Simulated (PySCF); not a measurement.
O₂Ti (SMILES [O]=[Ti]=[O]), singlet, at a GFN2-xTB geometry (such geometries of metal compounds can be far from the true shape); HF/6-31G (PySCF).

A correct input:

PySCF was given this input:
```python
from pyscf import gto, scf

mol = gto.M(
    atom='''
Ti    0.238994    0.045731    0.286556
O     0.695269    0.116723   -1.276621
O    -1.352503   -0.242482    0.488593
''',
    basis='6-31g',
    charge=0,
    spin=0,
    verbose=3,
)

mf = scf.RHF(mol)
mf.kernel()
mf.analyze()
```

It converges to -997.97430 Eh.

Edit:
```diff
     atom='''
-Ti    0.238994    0.045731    0.286556
-O     0.695269    0.116723   -1.276621
-O    -1.352503   -0.242482    0.488593
+Ti    0.23899428    0.04573060    0.28655580
+O     0.69526851    0.11672313   -1.27662119
+O    -1,35250277   -0.24248227    0.48859274
 ''',
```

Task: What does the program do after this edit?

Result: A coordinate of atom 3 has a decimal comma. PySCF takes the comma as a separator and, without an error, puts that oxygen at (-1.0, 35250277.0, -0.242) Å, far from the other two atoms. For this broken-up molecule the run doesn't converge: `SCF not converged.`.

Edit:
```diff
     basis='6-31g',
-    charge=0,
+    charge=1,
     spin=0,
```

Task: What happens when this is run?

Result: The charge was typed as 1. The run stops with an error: `RuntimeError: Electron number 37 and spin 0 are not consistent`.

Edit:
```diff
     charge=0,
-    spin=0,
+    spin=2,
 )
-mf = scf.RHF(mol)
+mf = scf.UHF(mol)
 mf.kernel()
```

Task: What happens when this is run?

Result: The spin was typed as 2, another state of the same parity. The run ends without an error, but with the wrong result: -997.95029 Eh against -997.97430 Eh for the correct input (15.06 kcal/mol). Signs: electrons (alpha, beta) 20, 18 in place of 19, 19; <S^2> 2.28 in place of 0.00.
